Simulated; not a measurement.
Reaction (ligand exchange at the Si–C bond): `CC[SiH](Cl)O[SiH3]` + H–F → `F[SiH](Cl)O[SiH3]` + `CC`

Program: an electronic-structure code. Geometries: PBE0-D4/def2-TZVP. ΔE: electronic, gas phase. CBS: MP2 limit from def2 TZ/QZ plus the TZ coupled-cluster correction, frozen cores. This one scheme is used for every species. DFT in def2-TZVPP. Each species was taken in one conformer, which may not be the lowest.

`CC[SiH](Cl)O[SiH3]`:

```xyz
15

C     0.134   -0.111   -2.121
C    -1.160   -0.103   -1.312
Si   -0.963    0.482    0.435
Cl   -0.274    2.429    0.434
O     0.121   -0.448    1.214
Si    1.345   -0.445    2.307
H     0.884   -0.759   -1.663
H    -0.037   -0.471   -3.138
H     0.563    0.891   -2.191
H    -1.916    0.530   -1.790
H    -1.592   -1.110   -1.263
H    -2.239    0.490    1.187
H     0.910    0.208    3.569
H     1.705   -1.858    2.575
H     2.520    0.276    1.757
```

H–F:

Cartesian coordinates in Å:
```
F -0.280 -0.120 0.345
H 0.280 0.120 -0.345
```

`F[SiH](Cl)O[SiH3]`:

```xyz
9

F     1.254   -1.155   -1.856
Si    1.174   -0.969   -0.285
Cl    0.213   -2.597    0.469
O     0.362    0.370    0.057
Si   -1.076    1.139    0.289
H     2.538   -0.896    0.249
H    -0.780    2.460    0.888
H    -1.761    1.310   -1.015
H    -1.924    0.338    1.205
```

`CC`:

Cartesian coordinates in Å:
```
C 0.276 -0.453 0.543
C -0.276 0.453 -0.543
H -0.502 -0.743 1.253
H 0.695 -1.370 0.123
H 1.069 0.041 1.110
H 0.502 0.744 -1.253
H -0.695 1.370 -0.123
H -1.069 -0.041 -1.110
```

| level | ΔE (kJ/mol) |
| --- | --- |
| r2SCAN0 | -157.0 |
| RPA@PBE/def2-TZVPP | -149.0 |
| SCS-MP2/def2-TZVPP | -154.5 |
| CCSD(T)/def2-TZVPP | -149.3 |

Problem. What does CCSD(T)/CBS give? (An estimate is asked.)

Solution. Computed: -147.6 kJ/mol. The listed levels differ from it by -9.4, -1.4, -6.9, -1.7 kJ/mol.

Problem. What do rigid-rotor, harmonic-oscillator terms from PBE0-D4/def2-TZVP frequencies (298.15 K, 1 bar) make of the CCSD(T)/CBS value? (Best estimate.)

Solution. Computed: ΔZPE = +7.1 kJ/mol, ΔH = -143.9 kJ/mol, ΔS = 6 J/(mol·K), ΔG = -145.7 kJ/mol. Modes under 50 cm⁻¹ make the entropy rough.

Largest T1 diagnostic among the species: 0.011.

From BLYP to BHLYP (50 % exact exchange), in def2-TZVPP and without D4, ΔE moves by −3.1 kJ/mol. In def2-TZVPP, CCSD(T) changes the Hartree–Fock value by +31.1 kJ/mol (the triples alone add +4.3 kJ/mol) and MP2 changes it by +33.4 kJ/mol. Leaving LDA and LC-ωPBE aside and taking each functional with its dispersion term where it has one, the values, not all of them listed here, spread over 27.6 kJ/mol, from B2PLYP to revPBE-D4. LDA lies +7.8 kJ/mol from PBE without D4.

CCSD(T)/CBS has its own doubt, a few kJ/mol and more with outer-core shells, so smaller differences from it don't rank the levels.

Wall times of runs on species here (2 to 15 atoms): revPBE-D4/def2-TZVPP single point (4 runs), 0.15 to 3.7 s each on 2 to 4 threads, plus one NVIDIA H100 GPU for one of the runs; PBE0-D4/def2-TZVPP single point (4 runs), 0.15 to 4.5 s each on 2 to 4 threads, plus one NVIDIA H100 GPU for one of the runs; CCSD(T)/def2-TZVPP single point (4 runs), 0.25 s to 2 min each on 2 to 4 threads, plus one NVIDIA H100 GPU for one of the runs; PBE0-D4/def2-TZVP vibrational analysis (4 runs), 1.2 s to 5.3 min each on 2 to 4 threads, plus one NVIDIA H100 GPU for one of the runs. The processor was Arm Neoverse V2 (where recorded). Some hosts and some GPUs were shared with other jobs. The program was a development build.
